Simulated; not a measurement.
`CO[SiH2]OC` → `CC[SiH](O)O`  (isomerisation)

Isolated molecules relaxed with PBE0-D4/def2-TZVP; ΔE leaves out vibrations. CBS: MP2 limit from def2 TZ/QZ plus the TZ coupled-cluster correction, frozen cores. DFT in def2-TZVPP. One conformer a species, not always the lowest.

```tsv
species	CAM-B3LYP energy (Eh)
`CO[SiH2]OC`	-521.05537
`CC[SiH](O)O`	-521.10728
```

Task: Work out ΔE.

Result: ΔE = (-521.10728) − (-521.05537) = -0.05191 Eh = -1.41 eV. CCSD(T)/CBS gives -1.58 eV.

Largest T1 diagnostic among the species: 0.011.

From PBE to PBE0 (25 % exact exchange), in def2-TZVPP and without D4, ΔE moves by −0.04 eV. In def2-TZVPP, CCSD(T) changes the Hartree–Fock value by −0.25 eV (the triples alone add −0.02 eV) and MP2 changes it by −0.36 eV.

Wall times of runs on species here: CCSD(T)/def2-TZVPP single point (2 runs), 2.5 to 5 min each. They ran on 4 threads of Intel Xeon Platinum 8259CL (where recorded). Some shared hosts; development build.
